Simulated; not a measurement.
The numbers below are computed, except where a source is named.
Fr56+, configuration [Ar] 3d10 4s2 4p1 (the NIST ground configuration). Code: a radial shooting solver on a logarithmic mesh with Libxc functionals. Model: Dirac Kohn-Sham, PBE, spin-unpolarised, spherical densities, finite nucleus; open shells fill j = l - 1/2 first; Fermi nuclear charge, rms radius 5.6951 fm.

Normalised radial functions P(r) = r R(r) (large component), r in bohr:

r           3d3/2
0.0006522  0.0001
0.0008291  0.0001
0.001046   0.0002
0.001329   0.0004
0.00169    0.0007
0.002131   0.0012
0.002709   0.0020
0.003444   0.0035
0.004378   0.0061
0.005521   0.0106
0.007019   0.0189
0.008923   0.0337
0.01125    0.0586
0.01431    0.1031
0.01819    0.1788
0.02312    0.3038
0.02916    0.4934
0.03706    0.7843
0.04712    1.1859
0.05942    1.6648
0.07554    2.1858
0.09603    2.5981
0.1221     2.7286
0.154      2.4724
0.1957     1.8506
0.2488     1.0912
0.3138     0.4923
0.3989     0.1485
0.5071     0.0276
0.6446     0.0028
0.8129     0.0001
1.033      0.0000

3d3/2: eigenvalue -6149.2 eV, 0 radial nodes, <r> = 0.141 bohr, 90 % of the charge inside 0.218 bohr.

Time and hardware: the run behind this needed 0.12 s of wall time on one thread (processor not recorded).
